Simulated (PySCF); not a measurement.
# Trend along the alkali metals: MBr molecules

PBE0 with triple-zeta basis sets in PySCF, for the lowest determinant that a PBE0 search found; no spin–orbit coupling. De refers to high-spin ground-configuration atoms. A positive dipole means M(−)Br(+).

```tsv
M	basis	state (unpaired electrons)	Re (Å)	ωe (cm⁻¹)	De (eV)	μ (D)
Li	x2c-TZVPPall	singlet (closed shell)	2.168	567	4.22	-7.04
Na	def2-TZVPP	singlet (closed shell)	2.507	297	3.71	-8.87
K	def2-TZVPP	singlet (closed shell)	2.848	216	3.90	-10.60
Rb	x2c-TZVPPall	singlet (closed shell)	2.938	169	3.93	-10.58
Cs	def2-TZVPP	singlet (closed shell)	3.088	148	4.07	-10.79
Fr	cc-pVTZ-X2C/cc-pVTZ-DK	singlet (closed shell)	3.134	136	3.89	-10.54
```

(1) By what factor does the well depth vary along the series?

The rows differ in basis set, which adds steps of its own.

Down a group the atoms grow and get heavier, so bonds lengthen and wavenumbers fall; this series shows no clear exception.

Spin–orbit coupling is left out, which matters for elements this heavy, above all for dissociation energies.

## Answers

(1) At PBE0 it runs from 3.71 eV (NaBr) to 4.22 eV (LiBr), a factor of 1.14.
